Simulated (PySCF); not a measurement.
formamide (CH$_{3}$NO), singlet, geometry from GFN2-xTB.

Input for PySCF:
```python
from pyscf import gto, scf, dft

mol = gto.M(
    atom='''
N    -1.05641616    0.21385327    0.11334147
C     0.27617595    0.30708658   -0.05688787
O     1.03166666   -0.62674585   -0.07930566
H    -1.46659335   -0.69896438    0.23212765
H    -1.65672911    1.01799139    0.12649041
H     0.60784657    1.35544742   -0.17623582
''',
    basis='6-311g**',
    verbose=4,
)

mf = dft.RKS(mol)
mf.xc = 'pbe'
mf.kernel()
mf.analyze()
```

Question: What does this run give for the total energy, number of basis functions, dipole moment, nuclear repulsion energy?

Answer: 
```yaml
total_energy: -169.751167 Ha
number_of_basis_functions: 72
dipole_moment: 3.72 D
nuclear_repulsion_energy: 71.7376 Eh
```
